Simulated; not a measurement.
Results at the PBE0-D4/def2-TZVP geometry: HOMO–LUMO gap (B3LYP/def2-TZVPP) 5.18 eV; LUMO energy (ωB97M-V/def2-TZVPP) -0.21 eV; HOMO–LUMO gap (ωB97M-V/def2-TZVPP) 9.28 eV.

Which molecule gave them?
A. `[SiH3]C1N[SiH2]1`
B. `C=[C](C)[InH2]`
C. `C[C]1=[N][AlH]1`
D. `CC([SeH])=C=N`

B. The others give `CC([SeH])=C=N`: 5.40, 1.40, 10.09; `C[C]1=[N][AlH]1`: 3.95, 0.50, 8.07; `[SiH3]C1N[SiH2]1`: 6.13, 1.31, 10.50.

B3LYP here is the variant with VWN-RPA as its local correlation; programs differ in this.

Wall times of runs on species here: PBE0-D4/def2-TZVP vibrational analysis (3 runs), 80 s to 2.8 min each. They ran on 2 to 4 threads of AMD EPYC 7B13 or Arm Neoverse V2. Shared hosts; development build.
